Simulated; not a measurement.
Stretching the B1–I3 bond in BHI2 (SMILES IBI) (multiplicity 1 held, fragments rigid). Energies count from the point at 2.114 Å.
Geometry at that point (charge 0, multiplicity 1):
```xyz
4

B     -0.7042    -0.4270    -0.4638
H     -1.5832    -0.9600    -1.0428
I     -0.4043     1.6431    -0.7670
I      0.5006    -1.5847     0.8305
```

Restricted levels (R-, RO-) in cc, def2 and unpolarised 6-31G sets keep to the state of the molecule at rest. Unrestricted levels (U-) break spin symmetry where that is lower. Active spaces are followed from a long bond inwards. Levels need not reach the same state.

Cores are frozen in the correlated methods. Filled d and f shells under p-block atoms count as core.

Run with Gaussian orbitals. Each number belongs to the level named beside it. In def2 rows elements past Kr take small-core potentials, without spin–orbit coupling.

Task: One of these levels gives 4.668 eV for the energy at R = 6.763 Å. Which one is it?
(A) R-CCSD(T)/def2-TZVPP
(B) R-r2SCAN/def2-TZVPP
(C) CASSCF(6,4)/def2-TZVPP
(D) U-PBE/def2-TZVPP

Result: B, R-r2SCAN/def2-TZVPP. The others give 3.826 (U-PBE/def2-TZVPP), 1.252 (R-CCSD(T)/def2-TZVPP), 3.125 (CASSCF(6,4)/def2-TZVPP). The low R-CCSD(T) value is a failure of the method, not the bond's true energy: on a closed-shell reference, coupled cluster with perturbative triples breaks down as the bond is pulled apart, and its curve turns over.

Doubts at one or more of the structures used: a spin-contaminated determinant (U-PBE/def2-TZVPP); a restricted determinant that unrestricted orbitals would lower (R-r2SCAN/def2-TZVPP, R-CCSD(T)/def2-TZVPP); other coupled-cluster roots lie near (R-CCSD(T)/def2-TZVPP); T1 above 0.05 (R-CCSD(T)/def2-TZVPP); active orbitals that take no part (CASSCF(6,4)/def2-TZVPP).
